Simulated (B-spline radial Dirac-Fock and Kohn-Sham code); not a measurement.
# The Np atom: differential elastic cross section for electrons at 14 keV

Level of theory: relativistic (Dirac) partial waves in the static field of the Dirac-Fock atom with Furness-McCarthy exchange, without polarisation or absorption potentials; a radial atomic solver.

```
θ (°)  dσ/dΩ (a₀²/sr)  Sherman function
    5            21.8             0.000
   10            2.78             0.001
   15           0.842             0.005
   20           0.353             0.008
   25           0.184             0.004
   30           0.111            -0.009
   35          0.0729            -0.028
   40          0.0508            -0.044
   45          0.0371            -0.048
   50          0.0280            -0.035
   55          0.0217            -0.002
   60          0.0170             0.047
   65          0.0135             0.105
   70          0.0108             0.164
   75         0.00875             0.214
   80         0.00713             0.243
   85         0.00591             0.238
   90         0.00502             0.190
   95         0.00442             0.097
  100         0.00408            -0.028
  105         0.00397            -0.160
  110         0.00406            -0.273
  115         0.00432            -0.349
  120         0.00472            -0.385
  125         0.00523            -0.389
  130         0.00582            -0.371
  135         0.00644            -0.341
  140         0.00709            -0.303
  145         0.00772            -0.263
  150         0.00832            -0.222
  155         0.00886            -0.182
  160         0.00932            -0.143
  165         0.00970            -0.106
  170         0.00998            -0.070
  175          0.0101            -0.035
```

The total elastic cross section is 3.72 a₀², the first transport cross section 0.124 a₀² and the second, weighted with (3/2) sin²θ, 0.199 a₀². The mean deflection is ⟨1 − cos θ⟩ = 0.0334, and 0.96 % of the collisions scatter beyond 90°.

On this grid of angles the cross section has a minimum near 105°.

Phase shifts modulo π (rad) for κ = −1 to −5: 1.116, -0.705, 1.206, 0.313, -0.334.

Values without a named source are computed, but for edge energies of neutral atoms, which are taken from tables.
